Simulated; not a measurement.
Q: Species: the radium ion Ra69+. Configuration: [Ar] 3d1. All-electron calculation, Dirac Kohn-Sham, PBE, spin-unpolarised, spherical densities, finite nucleus; open shells fill j = l - 1/2 first; Fermi nuclear charge, rms radius 5.7211 fm. Program: a radial shooting solver on a logarithmic mesh with Libxc functionals. Some entries of the table are withheld. Estimate them.

orbital  occ.  eigenvalue (eV)  <r> (bohr)  <r^2> (bohr^2)
1s1/2       2        -109555.8         (1)       0.0002964
2s1/2       2        -24581.15     0.06002        0.004330
2p1/2       2        -23938.28     0.04884             (2)
2p3/2       4        -20819.01     0.05829             (3)
3s1/2       2        -9575.669      0.1487         0.02538
3p1/2       2              (4)         (5)         0.02255
3p3/2       4              (6)         (7)         0.02732
3d3/2       1              (8)      0.1310             (9)
3d5/2       0             (10)      0.1354            (11)

A: 
(1) 1s1/2 <r> (bohr): 0.01457
(2) 2p1/2 <r^2> (bohr^2): 0.003005
(3) 2p3/2 <r^2> (bohr^2): 0.004130
(4) 3p1/2 eigenvalue (eV): -9325.577
(5) 3p1/2 <r> (bohr): 0.1389
(6) 3p3/2 eigenvalue (eV): -8510.125
(7) 3p3/2 <r> (bohr): 0.1535
(8) 3d3/2 eigenvalue (eV): -8171.999
(9) 3d3/2 <r^2> (bohr^2): 0.01988
(10) 3d5/2 eigenvalue (eV): -7991.924
(11) 3d5/2 <r^2> (bohr^2): 0.02112

Run time: the calculation behind this took 0.09 s on one thread (processor not recorded).
